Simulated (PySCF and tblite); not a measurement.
The numbers below are computed, except where a source is named.
C₆H₂BrF₃O₂, numbered as in [O:1]=[c:2]1[o:3][cH:4][c:5]([C:6]([F:7])([F:8])[F:9])[cH:10][c:11]1[Br:12].

Search: ETKDG and KDG, MMFF94s, GFN2-xTB, 45 starts; geometries at GFN2-xTB. Free energies are PBE0-D3(BJ)/6-31G* single points with GFN2-xTB rigid-rotor and vibrational terms (modes under about 100 cm⁻¹ blended into free rotors). Symmetry numbers and mirror images are counted. Conformers within 2.5 kcal/mol (GFN2-xTB free energy) were kept, 4 at most. GIAO shieldings: PBE0/6-31G*. Shifts are against TMS (¹H), TMS (¹³C), CFCl3 (¹⁹F) at the same level. Programs: PySCF with density fitting and tblite.

Q: What shifts does this protocol give at 298.15 K under fast conformational exchange?

A: ¹H: 7.86 (H4, 1H), 7.57 (H10, 1H) ppm. ¹³C: 147.3 (C2), 146.6 (C4), 136.2 (C10), 127.9 (C11), 124.0 (C6), 110.5 (C5) ppm. ¹⁹F: -82.5 (F7/F8/F9) ppm.

Spin–orbit effects of the heavy atoms on shieldings are missing. At a carbon that bears Br the missing effect is some 10 ppm, beside I tens of ppm. Unscaled ¹⁹F shifts at such levels can be off by tens of ppm; differences between conformers or isomers are more reliable. Shifts are unscaled: against experiment ¹³C can be off by 15 ppm or more and ¹H by 0.8 ppm.

Cost: the calculation behind this (14 atoms in its input) took 94 s of wall time on one thread of AMD EPYC. The host was shared, so the time is rough.
